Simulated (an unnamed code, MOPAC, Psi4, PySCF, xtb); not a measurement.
Dimer: C2H2 (SMILES C#C) (first 4 atoms) with H4OSi (SMILES O[SiH3]); geometry from B3LYP-D3(BJ)/def2-TZVP, rigid monomers moved along the line of their centres of mass till C1···H7 is 3.26 Å.
(charge 0, multiplicity 1):
```
atom    x (Å)    y (Å)   z (Å)
----  -------  -------  ------
C      0.1352   0.8027  0.5367
C      0.2253  -0.3889  0.4559
H      0.0585   1.8612  0.6060
H      0.3089  -1.4465  0.3811
O     -1.1919  -0.1479  4.4113
Si     0.0996  -0.0944  5.4344
H     -1.0025  -0.0757  3.4678
H      1.0548  -1.2028  5.1790
H     -0.4482  -0.2194  6.8005
H      0.8481   1.1829  5.3143
```

```tsv
level	interaction energy (meV)	minus MP2/CBS(aug-cc-pV(D+d)Z, aug-cc-pV(T+d)Z) + ΔCCSD(T)/aug-cc-pV(D+d)Z	cost
GFN-FF	-61.1	16.5	-
PM3	-7.6	70.0	-
HF/STO-3G (no counterpoise)	-24.1	53.6	-
r2SCAN/def2-TZVPPD	-72.1	5.5	×1
B3LYP/3-21G (no counterpoise)	-87.9	-10.3	-
B3LYP/6-31G*	-66.0	11.6	-
PBE0-D4/def2-TZVPPD	-87.1	-9.5	×1
M06-2X/6-31G* (no counterpoise)	-96.1	-18.4	-
MP2/6-31G* (no counterpoise)	-96.0	-18.4	-
MP2/aug-cc-pV(T+d)Z	-77.5	0.1	×1
SCS-MP2/aug-cc-pV(T+d)Z	-70.7	6.9	-
CCSD(T)/aug-cc-pV(D+d)Z	-73.4	4.2	×10
MP2/CBS(aug-cc-pV(D+d)Z, aug-cc-pV(T+d)Z) + ΔCCSD(T)/aug-cc-pV(D+d)Z	-77.6	0.0	×10
SAPT0/jun-cc-pV(D+d)Z	-77.5	0.1	-
```

 The comparison column counts from a level with limits of its own.

The rows run from -96.1 (M06-2X/6-31G* (no counterpoise)) to -7.6 meV (PM3).

Interaction energies are E(AB) − E(A) − E(B) at the monomers' geometry in the complex; basis-set methods are counterpoise corrected. Rows marked so take none.

Cores are frozen in the correlated methods. CBS: X⁻³ extrapolation of the correlation energy, Hartree–Fock from the larger set. Rows in 3-21G, 6-31G*, STO-3G carry no dispersion term and start afresh at each structure (6-31G* with six Cartesian d functions). MP2/6-31G* freezes PySCF's default core. The state reached by PM3 isn't checked.

Run with the unnamed code with Gaussian orbitals; MOPAC for PM3 (differences of heats of formation); Psi4 for SAPT; PySCF for 3-21G rows, 6-31G* rows, STO-3G rows, the dispersion terms; xtb for the GFN methods. Values without a source in brackets are computed.

Costs are rough ratios of core time to PBE/def2-TZVPPD (about 7 s over the structures, on one shared machine); a dash marks a level with no comparable run of its own.
